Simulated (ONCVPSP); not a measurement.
# Plane-wave convergence, ONCV potential for Al

- Element: aluminium (Al)
- Generator: ONCVPSP 4.0.1
- Type: optimised norm-conserving Vanderbilt (ONCV)
- Functional: PBE
- Relativity: scalar-relativistic
- Frozen core: [He]
- Valence charge: 11
- Reference configuration: 2s2 2p6 3s2 3p1
- Partial waves: 2s+3s: rc 0.95 bohr, ncon 4, nbas 8, qcut 13.8 1/bohr, 3 projectors, debl 2.6 Ha; 2p+3p: rc 0.95 bohr, ncon 4, nbas 7, qcut 14.8 1/bohr, 2 projectors; d scattering state at 0.27 Ha: rc 1.00 bohr, ncon 4, nbas 9, qcut 10.7 1/bohr, 2 projectors, debl 1 Ha
- Local potential: polynomial inside 0.70 bohr (lpopt 5, dvloc0 6 Ha)
- Core correction: none

Problem. For each optimised wave give the share of its norm inside rc, the residual kinetic energy above qcut (Ha) and the cutoffs (Ha) for errors of 10, 1, 0.1 and 0.01 mHa per electron.

Solution.

```csv
wave,norm inside rc,residual KE,10 mHa,1 mHa,0.1 mHa,0.01 mHa
2s,0.881,2.0e-07,20.2,53.2,68.0,79.1
3s,0.031,5.4e-08,13.1,34.9,60.3,74.9
s projector 3,0.046,4.8e-07,15.8,48.7,68.5,82.0
2p,0.870,5.2e-06,71.4,86.1,96.9,107.0
3p,0.018,1.3e-06,48.2,69.3,86.4,99.1
d projector 1,0.009,1.4e-06,6.9,19.7,36.0,48.3
d projector 2,0.042,1.1e-05,17.2,33.5,47.1,57.7
```

The occupied waves need 86 Ha and 97 Ha for 1 and 0.1 mHa. Rows with under 1 % of the norm inside rc give no meaningful cutoff. 1 of 4 tests not solved or not reliable.

Cost: the ONCVPSP run behind this needed 4.9 s of wall time on one thread (processor not recorded).
